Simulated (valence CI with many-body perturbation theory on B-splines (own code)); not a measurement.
**Energy levels of Cm75+**

Level of theory: relativistic CI+MBPT: three valence electrons over a frozen Dirac-Fock core [Ar], radial functions for each j: 9 s, 9 p, 10 d, 8 f, 5 g, 3 h, 1 i, with the one-electron correlation potential Σ1, the two-electron term Σ2, the three-electron term Σ3, Breit, model QED; selected CI, second order for the rest (own B-spline code, finite nucleus).

The last digits are not significant, and no measured levels were compared; by estimate large intervals hold to a few tenths of a per cent, small ones and those within an open d or f shell to about a per cent. Only levels of the ground parity were solved; by the run's estimate the other parity begins above the list, which can be wrong where configurations are misplaced.

Levels 1 to 7 of 7, with energies above the lowest level, (3d3/2^3) J=3/2. "Leading %" is the weight of the configuration and term that name the level; weights of strongly mixed levels are sums over their largest components and can fall short. In the jj column 3d3/2^4 stands for four electrons in 3d with j = 3/2. Lifetimes count E1, E2, E3, M1 and M2 decay at the calculated energies, and are blank where another channel may lead or the interval is too uncertain; long ones can be off by a factor of two.

| No. | Configuration | Term | J | E (cm⁻¹) | Leading % | Lifetime | Second component | Leading jj |
| --- | --- | --- | --- | --- | --- | --- | --- | --- |
| 1 | 3d3 | 2D | 3/2 | 0 | 44 |  | 38 % 3d3 4F | 3d3/2^3 (100 %) |
| 2 | 3d3 | 4F | 5/2 | 1926700 | 78 | 6.71 ns | 20 % 3d3 2D | 3d3/2^2 3d5/2 (100 %) |
| 3 | 3d3 | 4P | 3/2 | 1993400 | 38 | 8.61 ns | 35 % 3d3 4F | 3d3/2^2 3d5/2 (100 %) |
| 4 | 3d3 | 2H | 9/2 | 2020000 | 50 |  | 40 % 3d3 2G | 3d3/2^2 3d5/2 (100 %) |
| 5 | 3d3 | 2G | 7/2 | 2036300 | 51 | 14.5 μs | 25 % 3d3 2F | 3d3/2^2 3d5/2 (100 %) |
| 6 | 3d3 | 4P | 1/2 | 2053800 | 55 | 23.6 ns | 45 % 3d3 2P | 3d3/2^2 3d5/2 (100 %) |
| 7 | 3d3 | 2D | 5/2 | 2338400 | 53 | 120 ns | 25 % 3d3 2F | 3d3/2^2 3d5/2 (100 %) |

The ionisation energy to 3d2 3F_2 of the next ion comes out as 9817.1 eV (NIST: 9820 ± 100 eV (theoretical)). All 7 levels together are meant to be complete up to 2432000 cm⁻¹.

The run behind this needed 32 s of wall time on one thread of Arm Neoverse V1. The host was shared with other jobs.
